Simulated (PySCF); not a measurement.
# How the electrostatic solvation energy scales with the dielectric constant

System: C$_{2}$H$_{4}$BNO$_{2}$ (boron bonded to CH$_{3}$, OH and NCO; SMILES CB(O)N=C=O), singlet, geometry from GFN2-xTB. Level: PySCF with PBE0/6-31G. Sums are taken with unrounded values, so a last digit can differ.

IEF-PCM at a fixed geometry gives E(solvent) - E(gas) = -6.97 kcal/mol in acetonitrile (ε = 35.688). Other solvents: dichloromethane (ε = 8.93), tetrahydrofuran (ε = 7.4257), chloroform (ε = 4.7113).

Estimate the other solvents by scaling with f(ε) = (ε - 1)/(2ε + 1) (Onsager, for a dipole).

f = 0.4793 for acetonitrile; each estimate is -6.97 × f(ε)/0.4793.
| solvent | f(ε) | estimate (kcal/mol) | IEF-PCM run (kcal/mol) |
|---|---|---|---|
| dichloromethane | 0.4205 | -6.12 | -6.04 |
| tetrahydrofuran | 0.4054 | -5.90 | -5.81 |
| chloroform | 0.3561 | -5.18 | -5.05 |
The scaling leaves out higher multipoles, the cavity's shape and the solute's polarisation. Cavity and dispersion terms are in neither column.
